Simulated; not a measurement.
Ba+, 55 electrons, occupied as [Xe] 6s1.

Method: Dirac Kohn-Sham, HCTH/407, spin-unpolarised, spherical densities, finite nucleus; Fermi nuclear charge, rms radius 4.8378 fm; computed with a radial shooting solver on a logarithmic mesh with Libxc functionals.

Energy parts (hartree):
| part | energy |
|---|---|
| total | -8143.7518 |
| kinetic | 8691.6730 |
| electron-nucleus | -19790.7909 |
| Hartree | 3158.5998 |
| exchange-correlation | -203.2338 |

Orbitals (lengths in bohr, moments of r in powers of bohr; r(90%) holds 90 % of the orbital's charge):
orbital,occ.,eigenvalue (hartree),r(90%)
1s1/2,2,-1367.892,0.0461
2s1/2,2,-216.6029,0.170
2p1/2,2,-204.1568,0.151
2p3/2,4,-190.1289,0.159
3s1/2,2,-45.96259,0.428
3p1/2,2,-40.72460,0.423
3p3/2,4,-38.00756,0.439
3d3/2,4,-28.80168,0.414
3d5/2,6,-28.22086,0.419
4s1/2,2,-9.21844,0.968
4p1/2,2,-7.30863,1.01
4p3/2,4,-6.74084,1.05
4d3/2,4,-3.61379,1.19
4d5/2,6,-3.51680,1.21
5s1/2,2,-1.46032,2.34
5p1/2,2,-0.96186,2.69
5p3/2,4,-0.88399,2.81
6s1/2,1,-0.27866,6.42

The highest occupied level is 6s1/2 at -7.583 eV. The electron density at the nucleus is 3.223e+05 e/bohr^3. The density falls to 0.001 e/bohr^3 at r = 4.68 bohr.

The run behind this took 0.13 s of wall time on one thread (processor not recorded).
